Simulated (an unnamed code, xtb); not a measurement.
**CH4CuFSi: which of two structures lies lower**

We compare a, `C[Si@H](F)[Cu]`, a singlet, with b, a singlet given by its coordinates. Both are isolated molecules in the gas phase, relaxed with PBE0-D3(BJ)/def2-SVP.

a (Å):

```yaml
atoms:
  - { symbol: C, position_ang: [-0.5402, 0.5279, 0.1185] }
  - { symbol: Cu, position_ang: [1.7206, -2.0887, 0.0041] }
  - { symbol: F, position_ang: [2.1684, 1.0089, 0.7568] }
  - { symbol: Si, position_ang: [1.0200, -0.1609, 0.9063] }
  - { symbol: H, position_ang: [-0.8139, 1.4909, 0.5790] }
  - { symbol: H, position_ang: [-0.4101, 0.6860, -0.9626] }
  - { symbol: H, position_ang: [-1.3773, -0.1743, 0.2621] }
  - { symbol: H, position_ang: [0.7658, -0.2699, 2.3837] }
```

b (Å):

```
atom    x (Å)    y (Å)    z (Å)
   C  -0.9329   0.8388   0.9718
  Cu  -0.5281   2.2832   2.1461
   F   0.5521  -1.1495  -0.5265
  Si   0.6902   0.1230   0.4956
   H  -1.5762   0.1365   1.5281
   H  -1.4945   1.2583   0.1201
   H   1.5375   1.1278  -0.2166
   H   1.4270  -0.3917   1.6901
```

Close contacts (Å): C1–Cu2 1.91, C1–Si4 1.84, Cu2–Si4 2.98, F3–Si4 1.64, C1–H5 1.10, C1–H6 1.10, Si4–H7 1.49, Si4–H8 1.49.

Quicker runs give these differences E(b) − E(a): GFN2-xTB +55.5 kJ/mol; HF/STO-3G −62.7 kJ/mol (at GFN2-xTB geometries); r2SCAN-D4/def2-SVP +45.0 kJ/mol (at GFN2-xTB geometries).

Which of the two would you expect CCSD(T)/def2-SVP + ΔMP2/def2-TZVPP electronic energies to favour?

Structure a; the calculation gives E(b) − E(a) = +38.2 kJ/mol.

The same difference at several levels:

| level | geometry | E(b) − E(a) (kJ/mol) | departure from the last row (kJ/mol) | job, with rough time for the two |
| --- | --- | --- | --- | --- |
| GFN2-xTB | GFN2-xTB | +55.5 | +17.3 | optimisation |
| HF/STO-3G | GFN2-xTB | −62.7 | −101.0 | single point, 33 s |
| r2SCAN-D4/def2-SVP | GFN2-xTB | +45.0 | +6.8 | single point, 13 s |
| PBE0-D3(BJ)/def2-SVP | PBE0-D3(BJ)/def2-SVP | +46.6 | +8.4 | optimisation, 2.4 min |
| HF/def2-SVP | PBE0-D3(BJ)/def2-SVP | +39.1 | +0.9 | part of the CCSD(T) run |
| MP2/def2-SVP | PBE0-D3(BJ)/def2-SVP | +30.4 | −7.9 | part of the CCSD(T) run |
| CCSD(T)/def2-SVP | PBE0-D3(BJ)/def2-SVP | +41.5 | +3.3 | single point |
| CCSD(T)/def2-SVP + ΔMP2/def2-TZVPP | PBE0-D3(BJ)/def2-SVP | +38.2 |  | single point, 2 min |

HF/STO-3G puts the two in the other order. The largest departure from CCSD(T)/def2-SVP + ΔMP2/def2-TZVPP is that of HF/STO-3G, 101.0 kJ/mol. The last row adds to CCSD(T) the change of the MP2 difference between the two basis sets, here −3.3 kJ/mol.

With harmonic frequencies from PBE0-D3(BJ)/def2-SVP (ideal gas, rigid rotor, one conformer each, 298.15 K, 1 atm): the zero-point term adds −7.0 kJ/mol; ΔH is +30.5 and ΔG +31.4 kJ/mol.

The T1 diagnostic of structures a and b is large, so the coupled-cluster value is less sure. The correlated steps freeze 12 core orbitals; the last core shell of Cu is correlated, in a basis made for valence electrons. Mirror images aren't counted in ΔG. Codes used: unnamed code, xtb 6.7.1; the last row on 1 thread of Intel(R) Xeon(R) Processor @ 2.50GHz (Skylake/Cascade Lake) on a shared host.

Wall times with 8 atoms in the input: unnamed code (12 runs), 6.6 s to 6.1 min each. They ran on one thread of Intel Xeon at 2.5 GHz (Skylake/Cascade Lake). Each time covers all that its run computed. The machines were shared, and the unnamed code was a development build.
